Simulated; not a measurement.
Values are calculated unless marked as measured or tabulated.
Mo2+, 40 electrons, occupied as [Ar] 3d10 4s1.5 4p6 4d4 5d0.5 (fractional occupations, a model configuration).

Level of theory: Dirac Kohn-Sham, PBE, spin-unpolarised, spherical densities, point nucleus; open shells are shared between the two j in proportion to 2j + 1 (a radial shooting solver on a logarithmic mesh with Libxc functionals).

Energy parts (eV):
part                       energy
total                 -110123.211
kinetic                114190.055
electron-nucleus      -265140.046
Hartree                 44171.914
exchange-correlation    -3345.134

Orbitals (lengths in bohr, moments of r in powers of bohr; <r^-3> diverges for s and p1/2):
| orbital | occ. | eigenvalue (eV) | <r^-3> | <r^2> | <1/r> | <r^4> | small-component weight |
|---|---|---|---|---|---|---|---|
| 1s1/2 | 2 | -19838.24 | - | 0.001669 | 43.55 | 7.207e-06 | 2.35e-02 |
| 2s1/2 | 2 | -2822.441 | - | 0.02779 | 9.913 | 0.001333 | 4.81e-03 |
| 2p1/2 | 2 | -2598.427 | - | 0.02099 | 9.889 | 0.0008859 | 4.82e-03 |
| 2p3/2 | 4 | -2491.857 | 2397 | 0.02235 | 9.416 | 0.0009919 | 4.66e-03 |
| 3s1/2 | 2 | -500.8177 | - | 0.2105 | 3.391 | 0.06870 | 1.28e-03 |
| 3p1/2 | 2 | -415.5752 | - | 0.2087 | 3.290 | 0.07118 | 1.23e-03 |
| 3p3/2 | 4 | -398.0220 | 400.1 | 0.2190 | 3.176 | 0.07820 | 1.19e-03 |
| 3d3/2 | 4 | -247.3725 | 58.37 | 0.2052 | 2.988 | 0.08167 | 1.07e-03 |
| 3d5/2 | 6 | -244.0482 | 55.65 | 0.2085 | 2.958 | 0.08420 | 1.06e-03 |
| 4s1/2 | 1.5 | -87.5458 | - | 1.363 | 1.246 | 2.794 | 2.94e-04 |
| 4p1/2 | 2 | -63.0660 | - | 1.633 | 1.129 | 4.176 | 2.49e-04 |
| 4p3/2 | 4 | -60.4879 | 58.91 | 1.711 | 1.097 | 4.589 | 2.40e-04 |
| 4d3/2 | 1.6 | -24.6728 | 4.980 | 3.187 | 0.8065 | 18.46 | 1.39e-04 |
| 4d5/2 | 2.4 | -24.3967 | 4.726 | 3.240 | 0.7993 | 19.07 | 1.37e-04 |
| 5s1/2 | 0 | -19.6949 | - | 9.124 | 0.4554 | 123.1 | 5.39e-05 |
| 5p1/2 | 0 | -14.5667 | - | 12.83 | 0.3814 | 246.2 | 3.92e-05 |
| 5p3/2 | 0 | -14.2525 | 7.210 | 13.35 | 0.3729 | 265.8 | 3.79e-05 |
| 5d3/2 | 0.2 | -8.0484 | 0.5660 | 29.13 | 0.2537 | 1239 | 2.06e-05 |
| 5d5/2 | 0.3 | -8.0168 | 0.5439 | 29.37 | 0.2527 | 1259 | 2.05e-05 |

The highest occupied level is 5d5/2 at -8.017 eV. The configuration is held as typed, so some empty levels lie below it. Summed over all electrons, <r^2> = 43.64 bohr^2, which gives a Langevin (diamagnetic) susceptibility term of -34.6 x 10^-6 cm^3/mol.

Run on one thread of a shared host, so times are rough (Arm Neoverse V2): 0.15 s of CPU time, 0.15 s wall, 15 iterations on 2541 mesh points.
